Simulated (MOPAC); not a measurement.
Job for MOPAC: PM7 on BClH2 (SMILES BCl), a point of a bond scan (R = 1.778 Å).

```
PM7 1SCF PRECISE CHARGE=0 THREADS=1
BClH2

B     -0.01674942 1    -0.39900588 1    -1.11834023 1
H     -1.59002901 1    -0.53549901 1    -1.93542656 1
H      1.01635248 1    -0.68323555 1    -1.62530308 1
Cl     0.00782336 1     0.18636860 1     0.52235698 1
```

It printed:

```
*******************************************************************************
 **                                                                           **
 **                              MOPAC v23.2.5                                **
 **                                                                           **
 *******************************************************************************
 ** MOPAC's Digital Object Identifier: https://doi.org/10.5281/zenodo.6511958 **
 **                                                                           **
 ** Please cite the open-source release paper for use of this MOPAC version:  **
 ** J. E. Moussa and J. J. P. Stewart (2026)                                  **
 ** MOPAC: An open-source semiempirical molecular orbital program             **
 ** J. Open Source Softw., 11(119), 8025, https://doi.org/10.21105/joss.08025 **
 *******************************************************************************

                              PM7 CALCULATION RESULTS

 *******************************************************************************
 *  PM7        - The PM7 Hamiltonian to be used
 *
 *
 *
 *                 CHARGE ON SYSTEM = 0
 *
 *
 *
 *  PRECISE    - TIGHTER CRITERIA TO BE USED
 *  1SCF       - DO 1 SCF AND THEN STOP
 *  THREADS=1  - MULTI-THREADING NOT USED
 *  T=         - A TIME OF 172800.0 SECONDS REQUESTED
 *  DUMP=N     - RESTART FILE WRITTEN EVERY 7200.0 SECONDS REQUESTED
 *******************************************************************************
PM7 1SCF PRECISE CHARGE=0 THREADS=1
 BClH2

   ATOM   CHEMICAL          X               Y               Z
  NUMBER   SYMBOL      (ANGSTROMS)     (ANGSTROMS)     (ANGSTROMS)

     1       B         -0.01674942  *  -0.39900588  *  -1.11834023  *
     2       H         -1.59002901  *  -0.53549901  *  -1.93542656  *
     3       H          1.01635248  *  -0.68323555  *  -1.62530308  *
     4      Cl          0.00782336  *   0.18636860  *   0.52235698  *



          CARTESIAN COORDINATES

    NO.       ATOM           X           Y           Z

     1         B         -0.0167     -0.3990     -1.1183
     2         H         -1.5900     -0.5355     -1.9354
     3         H          1.0164     -0.6832     -1.6253
     4        Cl          0.0078      0.1864      0.5224

 General Reference for PM7:
 "Optimization of Parameters for Semiempirical Methods VI: More Modifications to the
 NDDO Approximations and Re-optimization of Parameters", J. J. P. Stewart, J. Mol. Mod., 1:32, 19 (2013)
 https://link.springer.com/article/10.1007/s00894-012-1667-x

           Empirical Formula: H2 B Cl  =     4 atoms



      MOLECULAR POINT GROUP   :   Cs


      RHF CALCULATION, NO. OF DOUBLY OCCUPIED LEVELS = 6


 -------------------------------------------------------------------------------
 PM7 1SCF PRECISE CHARGE=0 THREADS=1
 BClH2



     1SCF WAS SPECIFIED, SO BFGS WAS NOT USED
     SCF FIELD WAS ACHIEVED


                              PM7 CALCULATION
                                                       MOPAC v23.2.5 Linux




          FINAL HEAT OF FORMATION =         37.59225 KCAL/MOL =     157.28598 KJ/MOL


          COSMO AREA              =         81.61 SQUARE ANGSTROMS
          COSMO VOLUME            =         63.23 CUBIC ANGSTROMS

          IONIZATION POTENTIAL    =         10.084617 EV
          HOMO LUMO ENERGIES (EV) =        -10.085 -0.848
          NO. OF FILLED LEVELS    =          6
          MOLECULAR WEIGHT        =         48.2788         POINT GROUP:  Cs

          MOLECULAR DIMENSIONS (Angstroms)

            Atom       Atom       Distance
           Cl     4    H     2     3.01909
            H     3   Cl     4     2.08859
            B     1    H     2     0.00000


          SCF CALCULATIONS        =          1





   ATOM   CHEMICAL          X               Y               Z
  NUMBER   SYMBOL      (ANGSTROMS)     (ANGSTROMS)     (ANGSTROMS)

     1       B         -0.01674942  *  -0.39900588  *  -1.11834023  *
     2       H         -1.59002901  *  -0.53549901  *  -1.93542656  *
     3       H          1.01635248  *  -0.68323555  *  -1.62530308  *
     4      Cl          0.00782336  *   0.18636860  *   0.52235698  *

                             CARTESIAN COORDINATES

   1    B       -0.016749420    -0.399005880    -1.118340230
   2    H       -1.590029010    -0.535499010    -1.935426560
   3    H        1.016352480    -0.683235550    -1.625303080
   4   Cl        0.007823360     0.186368600     0.522356980


           Empirical Formula: H2 B Cl  =     4 atoms



      MOLECULAR POINT GROUP   :   Cs


                  EIGENVALUES
 -25.62368 -15.14125 -13.25865 -11.97024 -11.84919 -10.08462  -0.84846   0.68267
   1.48356   4.71283  70.15767  70.22606  70.36731  70.74703  70.75785


              NET ATOMIC CHARGES AND DIPOLE CONTRIBUTIONS

  ATOM NO.   TYPE          CHARGE      No. of ELECS.   s-Pop       p-Pop       d-Pop
    1          B           0.126141        2.8739     0.83580     2.03806
    2          H           0.086295        0.9137     0.91371
    3          H           0.016186        0.9838     0.98381
    4         Cl          -0.228622        7.2286     1.98780     5.23941     0.00142
 DIPOLE           X         Y         Z       TOTAL
 POINT-CHG.    -0.599    -0.721    -2.180     2.373
 HYBRID         0.086     0.192     0.561     0.599
 SUM           -0.513    -0.529    -1.619     1.779


          ATOMIC ORBITAL ELECTRON POPULATIONS

     Atom    s        px        py        pz      x^2-y^2     xz        z^2       yz        xy
    1  B   0.83580   1.11306   0.20420   0.72080
    2  H   0.91371
    3  H   0.98381
    4 Cl   1.98780   1.98519   1.82325   1.43096   0.00001   0.00033   0.00067   0.00036   0.00004

 **********************
 *                    *
 * JOB ENDED NORMALLY *
 *                    *
 **********************




 == MOPAC DONE ==
```

The run finished.

Cost: very roughly 0.04 core-seconds.
